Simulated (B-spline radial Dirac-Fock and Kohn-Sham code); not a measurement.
# Compton profile of Bk¹⁴⁺

System: the Bk¹⁴⁺ ion, configuration [Xe] 4f14 5d10 5f2 6s2 6p1.

Method: the impulse approximation on configuration-average Dirac-Fock orbitals. Computed with a radial atomic solver. pz is in atomic units of momentum; subshell profiles are per electron, for a selection of subshells; open shells are spread over both j values by their weights.

```csv
pz,J total,J 2p3/2,J 4s1/2,J 4p1/2,J 6p3/2
0,6.257,0.0143,0.105,0.0659,0.277
0.2,6.227,0.0143,0.105,0.0659,0.277
0.3,6.190,0.0143,0.105,0.0659,0.277
0.4,6.140,0.0143,0.104,0.0659,0.275
0.5,6.078,0.0143,0.104,0.0659,0.272
0.6,6.006,0.0143,0.103,0.0659,0.268
0.8,5.841,0.0143,0.101,0.0659,0.252
1,5.660,0.0143,0.0990,0.0658,0.225
1.2,5.475,0.0143,0.0964,0.0658,0.190
1.4,5.297,0.0143,0.0934,0.0657,0.151
1.6,5.127,0.0143,0.0901,0.0655,0.114
1.8,4.966,0.0143,0.0865,0.0653,0.0822
2,4.809,0.0143,0.0826,0.0650,0.0585
2.5,4.397,0.0143,0.0722,0.0638,0.0322
3,3.937,0.0143,0.0615,0.0619,0.0298
4,3.045,0.0143,0.0414,0.0558,0.0207
5,2.445,0.0143,0.0262,0.0469,0.00759
7,1.822,0.0143,0.0128,0.0266,0.00357
10,1.167,0.0141,0.0112,0.00821,0.00137
15,0.5827,0.0132,0.00493,0.00472,0.000383
20,0.3362,0.0117,0.00137,0.00319,0.000225
30,0.1378,0.00778,0.000965,0.000461,2.96e-05
40,0.06708,0.00439,0.000344,0.000268,2.55e-05
60,0.02227,0.00118,3.81e-05,0.000168,9.52e-06
100,0.005451,0.000102,2.61e-05,2.79e-05,< 1e-6
```

J(0) = 6.257. The 6s1/2 subshell gives the largest part, 12 %.

Mean momentum ⟨p⟩ by subshell (a.u.): 1s1/2 124, 2s1/2 43.9, 2p1/2 56.7, 2p3/2 44.0, 3s1/2 21.5, 3p1/2 25.6, 3p3/2 21.8, 3d3/2 26.2, 3d5/2 25.1, 4s1/2 11.6, 4p1/2 13.1, 4p3/2 11.5, 4d3/2 13.0, 4d5/2 12.5, 4f5/2 13.8, 4f7/2 13.6, 5s1/2 6.01, 5p1/2 6.48, 5p3/2 5.80, 5d3/2 6.08, 5d5/2 5.89, 5f5/2 5.60, 5f7/2 5.53, 6s1/2 3.30, 6p1/2 3.47, 6p3/2 3.19.
